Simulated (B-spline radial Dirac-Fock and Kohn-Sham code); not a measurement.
## Photoelectron lines of Bk⁷⁺ at 175 eV

System: the Bk⁷⁺ ion, [Rn] 5f4.

The run's input, task.json:

```json
{"items": [{
  "Z": 97,
  "q": 7,
  "cfg": [[1, 0, 2], [2, 0, 2], [2, 1, 6], [3, 0, 2], [3, 1, 6], [3, 2, 10], [4, 0, 2], [4, 1, 6], [4, 2, 10], [4, 3, 14], [5, 0, 2], [5, 1, 6], [5, 2, 10], [5, 3, 4], [6, 0, 2], [6, 1, 6]],
  "A": 247,
  "rrms": 5.8153,
  "do": ["binding", "quiet", "photo", "scan"],
  "hv": [66.4, 88.2, 145.0, 175.0, 234.0, 302.0, 359.0, 670.0, 834.0, 1500.0, 3640.0, 5690.0, 12600.0, 14800.0, 16500.0, 30200.0, 32400.0, 32700.0, 39700.0, 48900.0, 101000.0, 104000.0, 147000.0, 153000.0]
}]}
```

Launch: `python xray_run.py task.json out`

Model: Dirac-Hartree-Slater photoionisation with all multipoles and Dirac-Fock thresholds. Program: a radial atomic solver. The asymmetry parameter β is from the dipole term alone. Kinetic energies are from the vacuum level. Open shells are spread statistically over j, without multiplet splitting.

The last column is dσ/dΩ = σ/(4π) · [1 − (β/2) P₂(cos θ)] at θ = 0° from the beam of unpolarised light.

| subshell | electrons | binding (eV) | kinetic (eV) | σ (kb) | β | dσ/dΩ (kb/sr) |
| --- | --- | --- | --- | --- | --- | --- |
| O6 (5f5/2) | 1.71 | 110.1 | 64.90 | 169 | 1.09 | 6.10 |
| O7 (5f7/2) | 2.29 | 108.2 | 66.79 | 181 | 1.25 | 5.40 |
| P1 (6s) | 2 | 158.8 | 16.20 | 51.8 | -0.24 | 4.61 |
| P2 (6p1/2) | 2 | 130.2 | 44.76 | 113 | 1.11 | 3.99 |
| P3 (6p3/2) | 4 | 112.5 | 62.47 | 169 | -0.40 | 16.1 |

Branching ratios of the spin-orbit partners (statistical value in brackets): 5f 1.07 (1.33), 6p 1.49 (2.00).

At such low photon energies correlation between channels can change these cross sections by tens of per cent.

Run: 16 s of CPU time on 1 thread of Neoverse-N1 (shared host), peak memory 0.41 GiB.

Values without a named source are computed, but for edge energies of neutral atoms, which are taken from tables.
